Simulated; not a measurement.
Basis-set extrapolation for C2H10BN, SMILES `[BH3-][NH+](C)C` (PBE0-D4/def2-TZVP geometry, frozen core). Multiplicity 1, RHF reference.

```tsv
	def2-TZVPP	def2-QZVPP
HF	-160.738495	-160.746720
MP2 correlation	-0.714593	-0.758835
CCSD(T) correlation	-0.794239	not run
```

Energies in hartree. Use E(X) = E(∞) + A·exp(−7.88·√X) for Hartree–Fock and E(X) = E(∞) + B·X^(−2.97) for correlation, with X = 3 and 4, and add CCSD(T) minus MP2 of the smaller set to the MP2 limit.

Question: What is the CCSD(T) energy at the basis-set limit?

Answer: HF limit: -160.746720 + (-0.008225) × 0.13774 = -160.74785. MP2 limit: -0.758835 + (-0.044242) × 0.74074 = -0.79161. Higher-order term: -0.794239 − (-0.714593) = -0.07965. Total: -161.61911 hartree, 226.8 kJ/mol below CCSD(T)/def2-TZVPP.

Wall times of runs on this molecule (14 atoms): PBE0-D4/def2-TZVPP single point, 2.8 s; CCSD(T)/def2-TZVPP single point, 2.6 min. They ran on 4 threads of Arm Neoverse V1. The hosts were shared with other jobs. The program was a development build.
